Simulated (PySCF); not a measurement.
## A series of related molecules

Computed with PySCF, TDA CAM-B3LYP/aug-cc-pVDZ excited states, vertical, gas phase. Geometry: PBE0-D3(BJ)/def2-SVP.

Each molecule in one low-energy conformer.

Question: How does the vertical S1–T1 gap change along this series?
- C#Cc1ccc(OC)cc1 (H on C replaced by ethynyl)
- COc1ccc(CN)cc1 (H on C replaced by CH2NH2)
- COc1ccc(S)cc1 (H on C replaced by SH)
- COc1ccc(C(=O)O)cc1 (H on C replaced by COOH)

Answer: 
| molecule | S1 (eV) | S1 from | f(S1) | T1 (eV) | T1 from | S1 − T1 (eV) | S0–T1 spin-orbit coupling (cm⁻¹) | S1–T1 spin-orbit coupling (cm⁻¹) |
| --- | --- | --- | --- | --- | --- | --- | --- | --- |
| C#Cc1ccc(OC)cc1 | 4.97 | HOMO→LUMO+3 | 0.027 | 3.47 | HOMO→LUMO+1 | 1.51 | 0.00 | 0.05 |
| COc1ccc(CN)cc1 | 5.10 | HOMO→LUMO+4 | 0.033 | 3.93 | HOMO→LUMO+4 / HOMO→LUMO+8 | 1.17 | 0.41 | 0.28 |
| COc1ccc(S)cc1 | 4.73 | HOMO→LUMO+2 | 0.040 | 3.68 | HOMO→LUMO+2 | 1.05 | 0.58 | 0.46 |
| COc1ccc(C(=O)O)cc1 | 5.13 | HOMO→LUMO+3 / HOMO−1→LUMO | 0.004 | 3.64 | HOMO→LUMO | 1.49 | 0.15 | 0.10 |

The vertical S1–T1 gap is lowest for COc1ccc(S)cc1 and highest for C#Cc1ccc(OC)cc1.

Cost: 4 timed runs behind this (inputs of 17 to 21 atoms) took 65 s to 2.2 min of wall time each, on one thread of Arm Neoverse V1 or Arm Neoverse V2. The hosts were shared with other jobs, which can slow a run.
